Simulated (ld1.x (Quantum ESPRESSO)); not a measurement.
## Configuration tests for titanium (Ti) (PAW)

ld1.x (Quantum ESPRESSO) 7.5 input, shortened:

```
&input
   title='Ti', zed=22., rel=1, dft='PZ', iswitch=3,
   config='[Ar] 3d2 4s2 4p0'
 /
 &inputp
   pseudotype=3, lpaw=.true., tm=.true., lloc=-1, rcloc=1.85,
   nlcc=.true., new_core_ps=.true., rcore=1.10,
   which_augfun='PSQ', rmatch_augfun_nc=.true.
 /
6
3S  1  0   2.00   0.00  1.60  2.00  0.0
4S  2  0   2.00   0.00  1.60  2.00  0.0
3P  2  1   6.00   0.00  1.50  1.70  0.0
4P  3  1   0.00   0.00  1.50  1.70  0.0
3D  3  2   2.00   0.00  2.15  2.60  0.0
3D  3  2   0.00   2.40  2.15  2.60  0.0
 &test
   configts(1)='3s2 3p6 3d2 4s2 4p0'
 /
```

Energies are relative to the spin-unpolarised reference configuration 3s2 3p6 3d2 4s2 4p0; without spin polarisation the order of configurations can differ from experiment. Spin-polarised rows fill each open shell by Hund’s rule, majority spin first.

Its overlap operator is not positive definite in a basis up to 400 Ry (lowest eigenvalue s -0.15), so the file is unfit for use: the generalised eigenproblem breaks down once the basis is large enough, and its test numbers describe a broken file.

```csv
valence configuration,charge,ΔE all-electron (eV),error AE − PS (meV)
3s2 3p6 3d2 4s1 4p0,+1,7.536,-0.6
3s2 3p6 3d2 4s0 4p0,+2,21.336,-2.0
3s2 3p6 3d1 4s0 4p0,+3,48.525,+17
3s2 3p6 3d3 4s0 4p0,+1,7.558,+2.6
3s2 3p6 3d2.5 4s1.5 4p0,0,0.324,+0.5
3s2 3p6 3d2 4s1 4p1,0,3.136,-0.1
3s2 3p6 3d1 4s2 4p0,+1,9.980,+10
3s2 3p6 3d2 4s2 4p0 (spin-polarised),0,-0.670,-0.7
3s2 3p6 3d2 4s1 4p0 (spin-polarised),+1,6.292,-1.2
```

Levels in the configuration 3s2 3p6 3d2 4s1 4p0 (spin-polarised):

```
  level  all-electron (eV)  pseudo (eV)
  3s up            -70.259      -70.260
  3p up            -46.782      -46.782
  3d up            -12.281      -12.280
  4s up            -11.120      -11.121
3s down            -68.522      -68.523
3p down            -45.044      -45.045
```

The ghost test of this file was not conclusive.

Run time: the run behind this took 2.5 s on one thread (processor not recorded).
